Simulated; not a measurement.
Am54+, 41 electrons, occupied as [Kr] 4d5.

Method: scalar-relativistic Kohn-Sham, PBE, spin-unpolarised, spherical densities, point nucleus; computed with a radial shooting solver on a logarithmic mesh with Libxc functionals.

Energy parts (eV):
part                       energy
total                  -767631.34
kinetic                 928607.51
electron-nucleus      -1834833.12
Hartree                 148977.85
exchange-correlation    -10383.58

Orbitals (lengths in bohr, moments of r in powers of bohr):
[
 {"orbital": "1s", "occ.": "2", "eigenvalue (eV)": "-128538.3", "<1/r>": "130.7"},
 {"orbital": "2s", "occ.": "2", "eigenvalue (eV)": "-26658.37", "<1/r>": "30.80"},
 {"orbital": "2p", "occ.": "6", "eigenvalue (eV)": "-22381.09", "<1/r>": "25.18"},
 {"orbital": "3s", "occ.": "2", "eigenvalue (eV)": "-8858.360", "<1/r>": "11.43"},
 {"orbital": "3p", "occ.": "6", "eigenvalue (eV)": "-7672.031", "<1/r>": "9.874"},
 {"orbital": "3d", "occ.": "10", "eigenvalue (eV)": "-6725.368", "<1/r>": "9.119"},
 {"orbital": "4s", "occ.": "2", "eigenvalue (eV)": "-4057.152", "<1/r>": "5.434"},
 {"orbital": "4p", "occ.": "6", "eigenvalue (eV)": "-3626.972", "<1/r>": "4.844"},
 {"orbital": "4d", "occ.": "5", "eigenvalue (eV)": "-3251.586", "<1/r>": "4.497"},
 {"orbital": "5s", "occ.": "0", "eigenvalue (eV)": "-2308.658", "<1/r>": "3.098"},
 {"orbital": "5p", "occ.": "0", "eigenvalue (eV)": "-2115.208", "<1/r>": "2.829"}
]

The highest occupied level is 4d at -3251.6 eV. The density falls to 0.001 e/bohr^3 at r = 0.82 bohr. For comparison, the ionisation energy in NIST's Atomic Spectra Database is 3251 eV (theoretical). In exact Kohn-Sham theory the highest level is minus the ionisation energy; the functional's error, spin-orbit coupling or QED terms that a run lacks, the filling of open shells and the uncertainty of a tabulated value can all part the two. Summed over all electrons, <r^2> = 1.693 bohr^2, which gives a Langevin (diamagnetic) susceptibility term of -1.34 x 10^-6 cm^3/mol.

Beside tabulated values, note that spin-unpolarised runs miss the spin-polarisation part of the exchange energy of open shells, and scalar-relativistic runs lack spin-orbit coupling.

Timing: the calculation behind this needed 0.19 s of wall time on one thread (processor not recorded).
